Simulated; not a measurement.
`[NH2][AlH][BH]F` + `CNC[AsH2]` → `CN[CH2][AlH][NH2]` + `FB[AsH2]`  (redistribution)

Program: an electronic-structure code. Geometries: PBE0-D4/def2-TZVP. ΔE: electronic, gas phase. CCSD(T)/CBS is the MP2 limit (def2-TZVPP, def2-QZVPP) plus CCSD(T) − MP2 in def2-TZVPP, frozen cores. DFT in def2-TZVPP. B3LYP here is the variant with VWN-RPA as its local correlation; programs differ in this. For As outer-core shells are correlated without core-valence functions, which leaves a few kJ/mol of doubt a bond. Scalar relativity is left out up to krypton. Each species was taken in one conformer, which may not be the lowest.

```tsv
level	ΔE (eV)
PBE-D4	-0.72
ωB97M-V	-0.77
B2PLYP	-0.72
PBE0	-0.73
B3LYP	-0.70
SCS-MP2/def2-TZVPP	-0.69
CCSD/def2-TZVPP	-0.69
HF/def2-QZVPP	-0.65
```

Task: What does CCSD(T)/CBS give? (Estimate.)

Result: the program gave: -0.72 eV. The listed levels differ from it by 0.00, -0.05, 0.00, -0.01, 0.02, 0.03, 0.03, 0.07 eV.

Largest T1 diagnostic among the species: 0.014.

In def2-TZVPP, CCSD(T) changes the Hartree–Fock value by −0.04 eV (the triples alone add −0.01 eV) and MP2 changes it by −0.10 eV.

CCSD(T)/CBS has its own doubt, a few kJ/mol and more with outer-core shells, so smaller differences from it don't rank the levels.

Wall times of runs on species here (6 to 14 atoms): PBE-D4/def2-TZVPP single point (4 runs), 1.4 to 4.1 s each; CCSD(T)/def2-TZVPP single point (4 runs), 25 s to 5 min each. They ran on 2 to 4 threads of various Arm Neoverse and Intel Xeon processors. The hosts were shared with other jobs. The program was a development build.
